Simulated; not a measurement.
Two members of one family (GaF3 adduct), computed with an electronic-structure code in the gas phase. The two geometries come from different levels. Binding counts from free atoms in the multiplicity of their measured ground term, without zero-point energy. The structures are stationary points that may keep the symmetry of their start.

First: Ga(py)F3 (singlet, charge 0, r2SCAN-D4/def2-SVP geometry).

```csv
atom,x (Å),y (Å),z (Å)
Ga1,0.816,2.263,0.900
N2,0.171,0.480,0.194
C3,-0.995,0.411,-0.471
C4,-1.458,-0.794,-0.991
C5,-0.691,-1.947,-0.799
C6,0.507,-1.863,-0.084
C7,0.908,-0.624,0.407
H8,-1.545,1.354,-0.560
H9,-2.406,-0.824,-1.531
H10,-1.029,-2.908,-1.198
H11,1.126,-2.745,0.097
H12,1.820,-0.478,0.994
F13,-0.752,3.044,1.085
F14,1.833,2.953,-0.354
F15,1.695,1.680,2.310
```

```
              level  HOMO (eV)  LUMO (eV)  gap (eV)  binding per atom (eV)
    PBE-D4/def2-SVP      -7.51      -3.35      4.16                   4.92
   PBE-D4/def2-TZVP      -7.94      -3.43      4.51                   4.84
r2SCAN-D4/def2-TZVP      -8.22      -3.31      4.91                   4.70
   PBE0-D4/def2-SVP      -9.07      -2.51      6.57                   4.78
  PBE0-D4/def2-TZVP      -9.03      -2.55      6.49                   4.71
```

Second: Ga(NMe3)F3 (singlet, charge 0, PBE-D4/def2-SVP geometry).

```
atom   x (Å)   y (Å)   z (Å)
 Ga1   1.521   0.954   0.572
  N2  -0.148  -0.094  -0.056
  C3   0.169  -1.535   0.066
  C4  -1.270   0.296   0.831
  C5  -0.405   0.294  -1.463
  H6  -0.693  -2.159  -0.257
  H7   0.422  -1.756   1.120
  H8   1.052  -1.758  -0.563
  H9  -0.999   0.049   1.875
 H10  -1.417   1.389   0.757
 H11  -2.203  -0.235   0.545
 H12  -0.568   1.387  -1.506
 H13   0.488   0.047  -2.067
 H14  -1.295  -0.239  -1.864
 F15   2.730   0.367  -0.593
 F16   1.666   0.364   2.244
 F17   0.952   2.627   0.360
```

Estimate how these quantities change from the first to the second (second minus first).


| level | Δ HOMO (eV) | Δ LUMO (eV) | Δ gap (eV) | Δ binding per atom (eV) |
| --- | --- | --- | --- | --- |
| PBE-D4/def2-SVP | -0.02 | 2.36 | 2.38 | -0.87 |
| PBE-D4/def2-TZVP | 0.24 | 2.14 | 1.89 | -0.84 |
| r2SCAN-D4/def2-TZVP | 0.20 | 2.42 | 2.22 | -0.77 |
| PBE0-D4/def2-SVP | -0.08 | 2.50 | 2.58 | -0.82 |
| PBE0-D4/def2-TZVP | -0.17 | 2.27 | 2.44 | -0.79 |

Wall time of the runs: PBE-D4/def2-SVP single point (2 runs, 15 to 17 atoms), 2.7 to 8.5 s each; PBE0-D4/def2-SVP single point (2 runs, 15 to 17 atoms), 3.9 to 12 s each; r2SCAN-D4/def2-SVP relaxation (15 atoms), 19 s; PBE-D4/def2-TZVP single point (5 runs, 15 to 17 atoms), 6 to 79 s each; r2SCAN-D4/def2-TZVP single point (4 runs, 15 to 17 atoms), 13 to 67 s each; PBE-D4/def2-SVP relaxation (17 atoms), 35 s; PBE0-D4/def2-TZVP single point (6 runs, 15 to 17 atoms), 11 to 99 s each. They ran on 4 threads of AMD EPYC or Arm Neoverse V2. This isn't a like-for-like benchmark. The hosts were shared, and the program was a development build.
